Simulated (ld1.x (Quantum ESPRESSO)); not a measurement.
## Lr (Z = 103), TM semilocal: configuration errors across variants

ld1.x (Quantum ESPRESSO) 7.5 input, shortened:

```
&input
   title='Lr', zed=103., rel=1, dft='PBESOL', iswitch=3,
   config='[Rn] 5f14 6d1 7s1.5 7p0.5'
 /
 &inputp
   pseudotype=1, tm=.true., lloc=0,
   nlcc=.true., new_core_ps=.true., rcore=1.65
 /
3
7P  2  1   0.50   0.00  3.20  3.20  0.0
6D  3  2   1.00   0.00  2.35  2.35  0.0
7S  1  0   1.50   0.00  2.80  2.80  0.0
 &test
   configts(1)='6d1 7s1.5 7p0.5'
 /
```

All-electron excitation energies from the reference (eV): (1) 6d1 7s2 7p0 -2.115; (2) 6d1 7s1 7p0 5.905; (3) 6d1 7s0 7p0 20.061; (4) 6d1 7s0 7p2 6.839; (5) 6d2 7s0 7p0 9.569; (6) 6d1.5 7s1.5 7p0 -0.162; (7) 6d2 7s1 7p0 1.799.

A semilocal file is local in each channel, so a ghost entry of none says nothing of the separable form that plane-wave codes build from it.

Errors AE − PS in meV (a dash: test not solved or not reliable):

```tsv
change	(1)	(2)	(3)	(4)	(5)	(6)	(7)	bound ghosts
base	-1.2	-7.6	-74	-32	-48	-11	-27	none
wave 7s (bound): rc 2.80 bohr becomes 7s (bound): rc 2.20 bohr	-1.0	-6.7	-74	-34	-35	-9.9	-23	none
wave 7s (bound): rc 2.80 bohr becomes 7s (bound): rc 2.72 bohr	-1.2	-7.6	-74	-32	-48	-11	-27	none
wave 7s (bound): rc 2.80 bohr becomes 7s (bound): rc 3.08 bohr	-1.2	-7.5	-75	-33	-46	-11	-26	none
wave 7s (bound): rc 2.80 bohr becomes 7s (bound): rc 3.48 bohr	-1.7	-6.9	-84	-44	-33	-9.9	-21	none
wave 7s (bound): rc 2.80 bohr becomes 7s (bound): rc 4.24 bohr	-4.8	-5.8	-151	-103	-7.4	-7.1	-7.0	none
```

(1) Give the same row for: wave 7s (bound): rc 2.80 bohr becomes 7s (bound): rc 3.88 bohr.

Answers

(1) -3.2, -6.1, -116, -73, -16, -8.4, -13; bound ghosts: none.

Cost: 7 timed runs behind this took 1.7 s of wall time each, on one thread (processor not recorded).
